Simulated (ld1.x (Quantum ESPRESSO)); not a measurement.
# Building the PAW potential for Au (PBEsol, scalar-relativistic).

```json
{
  "Element": "Au (Z = 79)",
  "Generator": "ld1.x (Quantum ESPRESSO) 7.5",
  "Type": "PAW",
  "Functional": "PBEsol",
  "Relativity": "scalar-relativistic",
  "Frozen core": "[Kr] 4d10 4f14",
  "Valence charge": "19",
  "Reference configuration": "5s2 5p6 5d10 6s1 6p0",
  "Partial waves": "5s (bound): rcut 1.40, rcutus 1.45 bohr; 6s (bound): rcut 1.40, rcutus 1.45 bohr; 5p (bound): rcut 1.95, rcutus 2.25 bohr; 6p (bound, empty): rcut 1.95, rcutus 2.25 bohr; 5d (bound): rcut 1.45, rcutus 1.80 bohr; 5d channel at 0.35 Ry: rcut 1.45, rcutus 1.80 bohr",
  "Local potential": "all-electron potential smoothed inside 1.80 bohr (lloc = -1)",
  "Core correction": "a·sin(br)/r model core, default radius (ld1.x builds one for every PAW set, though the input has nlcc=.false.)",
  "Augmentation charge": "BESSEL, radius 1.45 bohr"
}
```

All-electron outer shells of the reference configuration (PBEsol, scalar-relativistic, ld1.x):

```csv
shell,level (eV),outermost node (bohr),outermost maximum (bohr)
4d,-325.75,0.20,0.41
5s,-108.44,0.48,0.84
4f,-81.19,–,0.37
5p,-59.80,0.52,0.96
5d,-6.90,0.56,1.21
6s,-5.80,1.11,2.32
6p,-0.70,1.32,3.55
```

Calculated quality:

```json
{
  "Largest excitation error": "-110 meV (all-electron minus pseudo) for 5s1 5p6 5d10 6s1 6p0, out of 7 test configurations",
  "Lowest eigenvalue of the overlap operator": "-0.02 (s channel); it is negative, so in a basis up to 400 Ry S is not positive definite and the file is unfit for use"
}
```

The ghost test of this file was not conclusive. Its overlap operator is not positive definite in a basis up to 400 Ry (lowest eigenvalue s -0.02), so the file is unfit for use: the generalised eigenproblem breaks down once the basis is large enough, and its test numbers describe a broken file.

Generation and tests took about 5.6 s on one core of a shared server CPU.
